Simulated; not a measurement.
The chlorine ion Cl4+, configuration [Ne] 3s2 3p1. Calculated with a radial shooting solver on a logarithmic mesh with Libxc functionals: scalar-relativistic Kohn-Sham, PBE, spin-polarised, spherical densities, finite nucleus; open shells are filled with parallel spins first; Fermi nuclear charge, rms radius 3.3654 fm.

Local quantities along the radius. ELF = 1/(1 + alpha^2) is the electron localisation function; alpha = (tau - tau_W)/tau_unif compares the Pauli kinetic energy density with that of the uniform gas (summed over spins). tau is taken from the large components.

```
   r/bohr * ELF (the largest magnitude, 1, reaches the edge; | marks zero)
 0.004207 |                                                      *
 0.005305 |                                                      *
 0.006744 |                                                      *
 0.008505 |                                                      *
  0.01073 |                                                      *
  0.01363 |                                                      *
   0.0172 |                                                      *
  0.02169 |                                                      *
  0.02757 |                                                      *
  0.03477 |                                                      *
  0.04384 |                                                      *
  0.05574 |                                                     *
  0.07029 |                                                   *
  0.08864 |                                           *
   0.1127 |                        *
   0.1421 |            *
   0.1792 |              *
   0.2278 |                             *
   0.2873 |                                          *
   0.3624 |                                              *
   0.4606 |                                             *
   0.5809 |                                 *
   0.7326 |        *
   0.9314 |       *
    1.175 |                                   *
    1.481 |                                                *
    1.883 |                                              *
    2.375 |                             *
    2.995 |     *
    3.807 *
    4.801 *
```

On this mesh the ELF has minima near r = 0.16, 0.83 bohr, which separate the shells, and maxima near 0.41 (0.87), 1.5 (0.90).

Timing: the calculation behind this took 0.1 s of wall time on one thread of Arm Neoverse V2. The host was shared with other jobs.
